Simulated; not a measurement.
Ideal-gas functions of C2H4AlF (`F[CH]1[CH2][AlH]1`) at 400 K and 1 bar, from a frequency run at PBE0-D4/def2-TZVP.

Molar mass 74.03 g/mol, point group C1 (symmetry number 1), electronic degeneracy 1, moments of inertia 38.38, 120.83, 145.076 u Å². Harmonic wavenumbers (cm⁻¹, unscaled): 224, 352, 382, 468, 529, 576, 645, 870, 912, 1000, 1091, 1156, 1343, 1416, 1963, 3029, 3066, 3153.

Use S(trans) = R[1.5 ln M + 2.5 ln T − 1.1517]; rotational temperatures θ = 24.2544 K / I; S(rot) = R[ln(√π/σ · √(T³/θAθBθC)) + 1.5]; for each mode x = 1.438777 ν̃/T, S = R[x/(eˣ − 1) − ln(1 − e⁻ˣ)] and H = RT x/(eˣ − 1); 1 cm⁻¹ = 0.0119627 kJ/mol; R = 8.31446 J/(mol·K).

Question: By hand: the entropy, in J/(mol·K).

Answer: Translation 168.6. Rotation: θ = 0.632, 0.2007, 0.1672 K, giving 108.0. Vibration, mode by mode: 10.33, 6.89, 6.30, 4.90, 4.12, 3.60, 2.96, 1.56, 1.38, 1.07, 0.82, 0.68, 0.39, 0.31, 0.06, 0.00, 0.00, 0.00, in all 45.4. Electronic 0.0. Sum 322.0 J/(mol·K).

Question: By hand: H − E and G − E in kJ/mol, counted from the electronic energy.

Answer: Zero-point energy ½ × 22175 × 0.0119627 = 132.6; thermal vibration 11.6; translation, rotation and pV give 4 RT = 13.3. H − E = 157.5 kJ/mol, and G − E = 157.5 − 400 × 322.0/1000 = 28.7 kJ/mol.

Vibration gives 14 % of the entropy. The sum counts one conformer and one mirror image; others add a mixing term.

Wall times of runs on this molecule (8 atoms): PBE0-D4/def2-TZVP relaxation, 22 s; PBE0-D4/def2-TZVP vibrational analysis, 85 s. They ran on 2 threads of AMD EPYC 7B13. The hosts were shared, so the times are rough. The program was a development build.
